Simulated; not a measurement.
Results of a calculation; reference values are marked as such.
Task: The mean radii <r> (bohr) of the occupied orbitals of an atom or ion are listed with their occupations. Level of theory: Dirac Kohn-Sham, PBE, spin-unpolarised, spherical densities, point nucleus (a radial shooting solver on a logarithmic mesh with Libxc functionals).

| orbital | occ. | <r> |
|---|---|---|
| 1s1/2 | 2 | 0.01100 |
| 2s1/2 | 2 | 0.04529 |
| 2p1/2 | 2 | 0.03589 |
| 2p3/2 | 4 | 0.04810 |
| 3s1/2 | 2 | 0.1191 |
| 3p1/2 | 2 | 0.1111 |
| 3p3/2 | 4 | 0.1328 |
| 3d3/2 | 4 | 0.1136 |
| 3d5/2 | 6 | 0.1197 |
| 4s1/2 | 2 | 0.2564 |
| 4p1/2 | 2 | 0.2530 |
| 4p3/2 | 4 | 0.2937 |
| 4d3/2 | 4 | 0.2861 |
| 4d5/2 | 6 | 0.2974 |
| 4f5/2 | 6 | 0.2781 |
| 4f7/2 | 8 | 0.2834 |
| 5s1/2 | 2 | 0.5148 |
| 5p1/2 | 2 | 0.5279 |
| 5p3/2 | 4 | 0.6111 |
| 5d3/2 | 4 | 0.6580 |
| 5d5/2 | 6 | 0.6848 |
| 6s1/2 | 2 | 1.089 |
| 6p1/2 | 2 | 1.180 |
| 6p3/2 | 4 | 1.391 |
| 5f5/2 | 5.57143 | 0.8583 |
| 5f7/2 | 7.42857 | 0.8791 |

Name the element and its charge. Open shells, if any, are shared by 2j + 1.

Result: Z = 105, dubnium, charge +6: Db6+ in [Rn] 5f13. The 1s radius gives Z: for a bare nucleus <r> = (2 gamma + 1)/(2Z) with gamma = sqrt(1 - (Z/c)^2), 0.01088 bohr for Z = 105, and screening makes it slightly larger (0.01100 here). The occupations add up to 99, and the charge is Z minus that.

Time and hardware: the calculation behind this needed 0.23 s on one thread (processor not recorded).
